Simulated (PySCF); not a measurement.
HO3S, charge -1, singlet, at a GFN2-xTB geometry (a state made from the parent by changing its charge). Base run: PySCF with B3LYP/cc-pVDZ.

PySCF was given this input:
```python
from pyscf import gto, scf, dft

mol = gto.Mole()
mol.atom = '''
    O    -0.30337657    1.37094129    0.14916757
    S    -0.22682072   -0.02602722   -0.35122204
    O    -0.98528832   -0.96344190    0.49967529
    O     1.51716200   -0.40113072   -0.00777511
    H     1.80115449    0.36548603    0.49101065
'''
mol.basis = 'cc-pvdz'
mol.charge = -1
mol.verbose = 4
mol.build()

mf = dft.RKS(mol)
mf.xc = 'b3lyp'
mf.kernel()
```

The base run was repeated with changes; each row names its change, and settings that it needs were set with it.

```json
[
 {"change": "base", "ΔE vs base (mEh)": "0.000", "fitting functions": "-"},
 {"change": "auxbasis = cc-pvtz-jkfit", "ΔE vs base (mEh)": "-0.022", "fitting functions": "388"},
 {"change": "exchange = seminumerical (SGX) (with mf = sgx.sgx_fit(mf, auxbasis='def2-universal-jfit'); with mf.with_df.dfj = True)", "ΔE vs base (mEh)": "-0.260", "fitting functions": "209"},
 {"change": "auxbasis = even-tempered beta=2.0", "ΔE vs base (mEh)": "-0.155", "fitting functions": "557"},
 {"change": "only_dfj = on; auxbasis = def2-universal-jfit", "ΔE vs base (mEh)": "-0.263", "fitting functions": "209"},
 {"change": "auxbasis = default (with mf = mf.density_fit())", "ΔE vs base (mEh)": "0.072", "fitting functions": "345"},
 {"change": "auxbasis = cc-pvtz-ri", "ΔE vs base (mEh)": "-10.790", "fitting functions": "395"},
 {"change": "auxbasis = def2-universal-jfit", "ΔE vs base (mEh)": "423.5", "fitting functions": "209"},
 {"change": "auxbasis = def2-svp-ri", "ΔE vs base (mEh)": "-473.8", "fitting functions": "220"},
 {"change": "auxbasis = even-tempered beta=1.6", "ΔE vs base (mEh)": "-0.011", "fitting functions": "799"}
]
```

A fitting set is made for a task (jfit for Coulomb, jkfit for Coulomb and exchange, ri for correlation) and for a family of orbital bases.
